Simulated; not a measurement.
## Nudged elastic band run: ClH$_{6}$SiSn

The input (input.yaml):

```yaml
crystal:
  periodic: [false, false, false]
  atoms:
    - { symbol: Sn, position_ang: [0.035386, 0.060782, -0.92483] }
    - { symbol: H, position_ang: [0.087034, 0.149977, 2.96322] }
    - { symbol: H, position_ang: [1.620613, -0.087955, -1.677406] }
    - { symbol: H, position_ang: [-0.89227, 1.355842, -1.675644] }
    - { symbol: Cl, position_ang: [-1.125209, -1.958552, -1.530657] }
    - { symbol: Si, position_ang: [0.008814, 0.015365, 4.460815] }
    - { symbol: H, position_ang: [-0.783331, -1.212521, 4.814895] }
    - { symbol: H, position_ang: [1.398197, -0.101336, 5.024313] }
    - { symbol: H, position_ang: [-0.663035, 1.231598, 5.036192] }
magnetization:
  spin_polarized: true
  initial_magnetization: 1
basis:
  gaussian: { orbitals: def2-SVP }
hamiltonian:
  xc: revpbe
neb:
  order_check: false
  images: 9
  f_tol: 0.05
  max_iterations: 60
  final_atoms:
    - { symbol: Sn, position_ang: [0.00653438, 0.01015143, -1.02828745] }
    - { symbol: H, position_ang: [0.02756154, 0.04860246, 3.05822678] }
    - { symbol: H, position_ang: [1.62209176, -0.07920333, -1.72223647] }
    - { symbol: H, position_ang: [-0.87940735, 1.36435534, -1.72169739] }
    - { symbol: Cl, position_ang: [-1.12563352, -1.95147675, -1.84088305] }
    - { symbol: Si, position_ang: [0.01205242, 0.02106731, 4.56339] }
    - { symbol: H, position_ang: [-0.75954538, -1.18084833, 5.0328058] }
    - { symbol: H, position_ang: [1.42490954, -0.0537711, 5.07335611] }
    - { symbol: H, position_ang: [-0.64236437, 1.27432298, 5.07622368] }
  initial_path:
    images:
      - { positions_ang: [[0.035386, 0.060782, -0.92483], [0.087034, 0.149977, 2.96322], [1.620613, -0.087955, -1.677406], [-0.89227, 1.355842, -1.675644], [-1.125209, -1.958552, -1.530657], [0.008814, 0.015365, 4.460815], [-0.783331, -1.212521, 4.814895], [1.398197, -0.101336, 5.024313], [-0.663035, 1.231598, 5.036192]] }
      - { positions_ang: [[0.02843351, 0.04886202, -0.73985373], [0.06961538, 0.11996186, 2.76858616], [1.62481485, -0.07002673, -1.45768191], [-0.87757431, 1.36893143, -1.45625838], [-1.12697585, -1.95983996, -1.38534632], [0.00691863, 0.0120457, 4.31866207], [-0.77553221, -1.2019577, 4.69920594], [1.39333262, -0.09433584, 4.86702642], [-0.65683363, 1.2295592, 4.87655776]] }
      - { positions_ang: [[0.02148103, 0.03694205, -0.55487747], [0.05219677, 0.08994672, 2.57395232], [1.62901669, -0.05209845, -1.23795783], [-0.86287863, 1.38202086, -1.23687275], [-1.12874269, -1.96112792, -1.24003565], [0.00502327, 0.0087264, 4.17650913], [-0.76773342, -1.19139439, 4.58351689], [1.38846824, -0.08733567, 4.70973983], [-0.65063226, 1.22752041, 4.71692352]] }
      - { positions_ang: [[0.01452854, 0.02502207, -0.3699012], [0.03477815, 0.05993157, 2.37931848], [1.63321854, -0.03417018, -1.01823374], [-0.84818294, 1.3951103, -1.01748713], [-1.13050954, -1.96241588, -1.09472497], [0.0031279, 0.0054071, 4.0343562], [-0.75993462, -1.18083109, 4.46782783], [1.38360386, -0.08033551, 4.55245325], [-0.64443089, 1.22548161, 4.55728929]] }
      - { positions_ang: [[0.00757606, 0.0131021, -0.18492494], [0.01735954, 0.02991643, 2.18468464], [1.63742038, -0.01624191, -0.79850965], [-0.83348725, 1.40819973, -0.79810151], [-1.13227639, -1.96370383, -0.9494143], [0.00123253, 0.00208779, 3.89220327], [-0.75213583, -1.17026779, 4.35213877], [1.37873947, -0.07333534, 4.39516667], [-0.63822952, 1.22344281, 4.39765505]] }
      - { positions_ang: [[0.00062357, 0.00118212, 5.133e-05], [-5.908e-05, -9.871e-05, 1.9900508], [1.64162223, 0.00168637, -0.57878557], [-0.81879156, 1.42128916, -0.57871589], [-1.13404324, -1.96499179, -0.80410362], [-0.00066283, -0.00123151, 3.75005033], [-0.74433704, -1.15970448, 4.23644972], [1.37387509, -0.06633518, 4.23788008], [-0.63202814, 1.22140402, 4.23802081]] }
      - { positions_ang: [[0.00180574, 0.00297599, -0.20561643], [0.00546504, 0.00964152, 2.203686], [1.63771614, -0.01449157, -0.80747575], [-0.83091472, 1.4099024, -0.80731219], [-1.13236129, -1.96228878, -1.01145951], [0.00188022, 0.00322826, 3.91271827], [-0.74737871, -1.16393325, 4.39572093], [1.38408198, -0.06382236, 4.40497529], [-0.63409539, 1.23198781, 4.40566138]] }
      - { positions_ang: [[0.0029879, 0.00476985, -0.41128418], [0.01098917, 0.01938176, 2.41732119], [1.63381004, -0.03066951, -1.03616593], [-0.84303788, 1.39851563, -1.03590849], [-1.13067935, -1.95958578, -1.21881539], [0.00442327, 0.00768802, 4.0753862], [-0.75042038, -1.16816202, 4.55499215], [1.39428887, -0.06130955, 4.57207049], [-0.63616263, 1.2425716, 4.57330196]] }
      - { positions_ang: [[0.00417006, 0.00656371, -0.61695194], [0.01651329, 0.02912199, 2.63095639], [1.62990395, -0.04684745, -1.26485611], [-0.85516103, 1.38712887, -1.26450479], [-1.12899741, -1.95688277, -1.42617128], [0.00696632, 0.01214778, 4.23805413], [-0.75346205, -1.17239079, 4.71426337], [1.40449576, -0.05879673, 4.7391657], [-0.63822988, 1.25315539, 4.74094253]] }
      - { positions_ang: [[0.00535222, 0.00835757, -0.82261969], [0.02203741, 0.03886223, 2.84459158], [1.62599785, -0.06302539, -1.49354629], [-0.86728419, 1.3757421, -1.49310109], [-1.12731547, -1.95417976, -1.63352717], [0.00950937, 0.01660754, 4.40072206], [-0.75650372, -1.17661956, 4.87353458], [1.41470265, -0.05628392, 4.9062609], [-0.64029713, 1.26373918, 4.90858311]] }
      - { positions_ang: [[0.00653438, 0.01015143, -1.02828745], [0.02756154, 0.04860246, 3.05822678], [1.62209176, -0.07920333, -1.72223647], [-0.87940735, 1.36435534, -1.72169739], [-1.12563352, -1.95147675, -1.84088305], [0.01205242, 0.02106731, 4.56339], [-0.75954538, -1.18084833, 5.0328058], [1.42490954, -0.0537711, 5.07335611], [-0.64236437, 1.27432298, 5.07622368]] }
```

Command:

```bash
$ dft run input.yaml --threads 4 --pin off --max-ram 5120MiB --backend cpu --events-out ev --progress --plain --runs-dir out
```

Output, in part (warnings, iteration lines, the closing report on the highest movable image, with atoms numbered from 0):

```
NEB end point (image 0): max|allowed force component| = 2.756e-2 eV/Å (the criterion of neb.relax_end_points is 1.000e-2)
NEB end point (image 10): max|allowed force component| = 4.063e-3 eV/Å (the criterion of neb.relax_end_points is 1.000e-2)
WARN: NEB: the barrier is in doubt: the path turns back at the climbing image. Check it with more images (neb.images), a lower neb.f_tol or relaxed end points
NEB iter   1: max|band force component| = 1.914e0 eV/Å  barrier→ = 0.5410 eV  barrier← = 0.5419 eV  Δτ_max = 0.1989 Å  (298 SCF iters)
NEB iter   2: max|band force component| = 1.395e0 eV/Å  barrier→ = 0.3319 eV  barrier← = 0.3327 eV  Δτ_max = 0.2000 Å  (272 SCF iters)
NEB iter   3: max|band force component| = 2.950e0 eV/Å  barrier→ = 0.3287 eV  barrier← = 0.3295 eV  Δτ_max = 0.0995 Å  (269 SCF iters)
NEB iter   4: max|band force component| = 7.308e-1 eV/Å  barrier→ = 0.1649 eV  barrier← = 0.1658 eV  Δτ_max = 0.1999 Å  (236 SCF iters)
NEB iter   5: max|band force component| = 3.547e-1 eV/Å  barrier→ = 0.0682 eV  barrier← = 0.0690 eV  CI = image 5  Δτ_max = 0.1695 Å  (253 SCF iters)
NEB iter   6: max|band force component| = 1.371e-1 eV/Å  barrier→ = 0.0314 eV  barrier← = 0.0322 eV  CI = image 5  Δτ_max = 0.0886 Å  (240 SCF iters)
NEB iter   7: max|band force component| = 2.271e-1 eV/Å  barrier→ = 0.0237 eV  barrier← = 0.0246 eV  CI = image 5  Δτ_max = 0.0443 Å  (240 SCF iters)
NEB iter   8: max|band force component| = 2.172e-1 eV/Å  barrier→ = 0.0195 eV  barrier← = 0.0203 eV  CI = image 5  Δτ_max = 0.0887 Å  (246 SCF iters)
NEB iter   9: max|band force component| = 1.627e-1 eV/Å  barrier→ = 0.0125 eV  barrier← = 0.0133 eV  CI = image 5  Δτ_max = 0.1770 Å  (260 SCF iters)
NEB iter  10: max|band force component| = 5.930e-2 eV/Å  barrier→ = 0.0056 eV  barrier← = 0.0064 eV  CI = image 5  Δτ_max = 0.1594 Å  (261 SCF iters)
NEB iter  11: max|band force component| = 9.218e-2 eV/Å  barrier→ = 0.0026 eV  barrier← = 0.0034 eV  CI = image 5  Δτ_max = 0.0800 Å  (257 SCF iters)
NEB iter  12: max|band force component| = 3.844e-2 eV/Å  barrier→ = 0.0025 eV  barrier← = 0.0033 eV  CI = image 5  Δτ_max = 0.0796 Å  (263 SCF iters)
NEB iter  13: max|band force component| = 3.020e-1 eV/Å  barrier→ = 0.0021 eV  barrier← = 0.0030 eV  CI = image 5  Δτ_max = 0.0397 Å  (29 SCF iters)
NEB iter  14: max|band force component| = 9.288e-2 eV/Å  barrier→ = 0.0014 eV  barrier← = 0.0022 eV  CI = image 6  Δτ_max = 0.0796 Å  (237 SCF iters)
NEB iter  15: max|band force component| = 3.270e-1 eV/Å  barrier→ = 0.0035 eV  barrier← = 0.0043 eV  CI = image 5  Δτ_max = 0.1151 Å  (236 SCF iters)
NEB iter  16: max|band force component| = 1.851e-2 eV/Å  barrier→ = -0.0000 eV  barrier← = 0.0008 eV  CI = image 5  Δτ_max = 0.0000 Å  (497 SCF iters)
Total energy: -26319.62968769 eV, -967.2285509370 hartree
Atom 0 at    -0.046042    -0.072630    -0.826789 Å, force    -0.007703     0.001471    -0.008140 eV/Å
Atom 1 at     0.059770     0.096712     2.914285 Å, force     0.000571     0.000740    -0.000141 eV/Å
Atom 2 at     1.606731    -0.105042    -1.431012 Å, force     0.008240     0.000334    -0.001037 eV/Å
Atom 3 at    -0.891771     1.341045    -1.448199 Å, force     0.000702     0.002960     0.002320 eV/Å
Atom 4 at    -1.126049    -1.947341    -1.880567 Å, force    -0.001587    -0.005306    -0.001297 eV/Å
Atom 5 at     0.028229     0.046554     4.419359 Å, force     0.004256     0.006242     0.018502 eV/Å
Atom 6 at    -0.746401    -1.165249     4.858877 Å, force     0.006335     0.008527    -0.000128 eV/Å
Atom 7 at     1.437096    -0.032402     4.942194 Å, force    -0.017098    -0.000918    -0.005190 eV/Å
Atom 8 at    -0.635364     1.291552     4.942750 Å, force     0.006284    -0.014050    -0.004889 eV/Å
Dipole moment:     0.205733     0.357024     0.305201 e Å
```

The forces met the threshold. The band force fell under the threshold earlier too, but the program's further tests of the path sent the band on. The highest image is an end point: on this band no image between the ends rises above it. A vibrational analysis next to that end finds imaginary modes (41i cm⁻¹), so it isn't a minimum.

Final band:

```tsv
image	path coordinate (Å)	energy (eV)
0	0.00	0.000
1	0.25	-0.001
2	0.49	-0.001
3	0.74	-0.001
4	0.98	0.000
5	1.23	0.000
6	1.43	0.000
7	1.63	-0.001
8	1.83	-0.001
9	2.03	-0.001
10	2.23	-0.001
```

The run took 3.1 min on 4 threads of Arm Neoverse V2, on a shared host, peak memory 0.16 GiB.
